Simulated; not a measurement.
Kinetic energies: the exact non-interacting value of the Kohn-Sham orbitals and orbital-free approximations, in hartree. Species: Ra+ [Rn] 7s1; Ga3+ [Ar] 3d10. Method: non-relativistic Kohn-Sham, exchange-only B88, spin-polarised, spherical densities, point nucleus; computed with a radial shooting solver on a logarithmic mesh with Libxc functionals. Every spin shell is full or empty, so the densities are truly spherical. Functionals are evaluated on that one density, not self-consistently.

\begin{tabular}{lrr}
functional & Ra+ & Ga3+ \\ \hline
exact & 23094.2 & 1921.44 \\
Thomas-Fermi & 22064 & 1801.0 \\
von Weizsacker & 7916.4 & 938.74 \\
TF + vW & 29980 & 2739.7 \\
TF + vW/9 & 22944 & 1905.3 \\
TF + vW/5 & 23647 & 1988.7 \\
LC94 & 23103 & 1919.8 \\
APBEK & 23108 & 1921.5 \\
revAPBEK & 23138 & 1926.0 \\
Perdew 92 & 22945 & 1905.5 \\
Thakkar & 22912 & 1911.0 \\
Pearson & 22911 & 1897.2 \\
LKT & 26642 & 2365.5 \\
DePristo-Kress & 23051 & 1918.0 \\
Ernzerhof & 22989 & 1912.7 \\
\end{tabular}

Timing: of two timed runs behind this, the shorter took 0.17 s of wall time and the longer 0.35 s, on one thread (processor not recorded).
